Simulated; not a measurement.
Reactions of `[CH3][Al]([SH])[Br]`.

Isolated molecules relaxed with PBE0-D4/def2-TZVP; ΔE leaves out vibrations. CCSD(T)/CBS adds triple-zeta CCSD(T) − MP2 to the extrapolated MP2 energy (def2 sets, frozen cores). This one scheme is used for every species. Functionals use def2-TZVPP. B3LYP here is the variant with VWN-RPA as its local correlation; programs differ in this. For Br outer-core shells are correlated without core-valence functions, which leaves a few kJ/mol of doubt a bond. Scalar relativity is left out up to krypton. One conformer a species, not always the lowest.

```tsv
reaction	B3LYP-D4 (kJ/mol)	CCSD/CBS(def2) (kJ/mol)	r2SCAN-D4 (kJ/mol)	CCSD(T)/CBS(def2) (kJ/mol)
`[CH3][Al]([SH])[Br]` + NH₃ → `[CH3][Al]([NH2])[SH]` + HBr	75	79	79	80
`[CH3][Al]([SH])[Br]` + H–F → `[CH3][Al]([F])[SH]` + HBr	-25	-18	-22	-16
`[CH3][Al]([SH])[Br]` + HCl → `[CH3][Al]([SH])[Cl]` + HBr	-3	1	-2	1
`[CH3][Al]([SH])[Br]` + H₂O → `[CH3][Al]([OH])[SH]` + HBr	25	33	28	33
`[CH3][Al]([SH])[Br]` + H₂S → `[CH3][Al]([SH])[SH]` + HBr	52	55	51	53
`[CH3][Al]([SH])[Br]` + `C=C[SiH](Cl)C=C` → `[CH3][Al]([SH])[Cl]` + `C=C[SiH](Br)C=C`	0	0	0	0
`[CH3][Al]([SH])[Br]` + HCl → `[CH3][Al]([Cl])[Br]` + H₂S	-49	-50	-48	-48
`[CH3][Al]([SH])[Br]` + `[SiH]Cl` → `[SH][Al]([Cl])[Br]` + `C[SiH]`	-13	-19	-15	-18
`[CH3][Al]([SH])[Br]` + `SC1BO1` → `[SH][Al]([SH])[Br]` + `CC1BO1`	-108	-115	-109	-113
`[CH3][Al]([SH])[Br]` + `OBF` → `[CH3][Al]([OH])[SH]` + `FBBr`	96	97	96	96
```

Largest T1 diagnostic: 0.016, for `SC1BO1`.

Wall times of runs on species here (2 to 13 atoms): PBE0-D4/def2-TZVPP single point (23 runs), 0.15 to 8.6 s each on 2 to 4 threads, plus one NVIDIA H100 GPU for 2 of the runs; PBE0-D4/def2-TZVP vibrational analysis (21 runs), 0.8 s to 3.5 min each on 2 to 4 threads, plus one NVIDIA H100 GPU for one of the runs. They ran on various AMD EPYC and Arm Neoverse processors (where recorded). Some hosts and some GPUs were shared with other jobs. The program was a development build.
